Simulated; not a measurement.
Starting geometry of a relaxation: Al2(mu-H)2H4 (dialane, with two bridging and four terminal hydrogens), bond Al2-H7 stretched by 0.9 A.

```xyz
8

Al     1.4074    -0.0097    -0.0987
Al    -1.2940     0.0093    -0.0886
H      0.0555     1.2108    -0.0693
H      2.2168    -0.0009     1.2226
H      2.1383    -0.0090    -1.4636
H      0.0658    -1.2147    -0.0622
H     -2.5573     0.0103     2.0092
H     -2.0328     0.0036    -1.4496
```
Charge 0, spin multiplicity 1.

Q: Where does a relaxation with PBE/def2-TZVP, restricted as run take it?

A: After 9 energy evaluations the energy has fallen by 188.4 kJ/mol and it returns to the intended doubly bridged structure. Against the start: the stretched bond Al2–H7 re-forms (2.45 → 1.59 Å), and the bridging bond Al2–H6 shortens slightly (1.83 → 1.75 Å). The end point (D2h): minimum.

Final geometry:
```xyz
8

Al     1.3075    -0.0034    -0.0467
Al    -1.3075     0.0032     0.0467
H      0.0025     1.1642    -0.0025
H      2.0507    -0.0015     1.3554
H      1.9479    -0.0084    -1.4988
H     -0.0026    -1.1644     0.0034
H     -1.9490     0.0084     1.4983
H     -2.0497     0.0015    -1.3560
```

Bonds are judged by distance (1.2 times the sum of covalent radii, 1.32 for bridging hydrogen, 1.5 where pieces are held stiffly; atoms across a flat four-ring of two O, N, S or halogen bridges, and doubly bridged s-block atoms, are not joined).
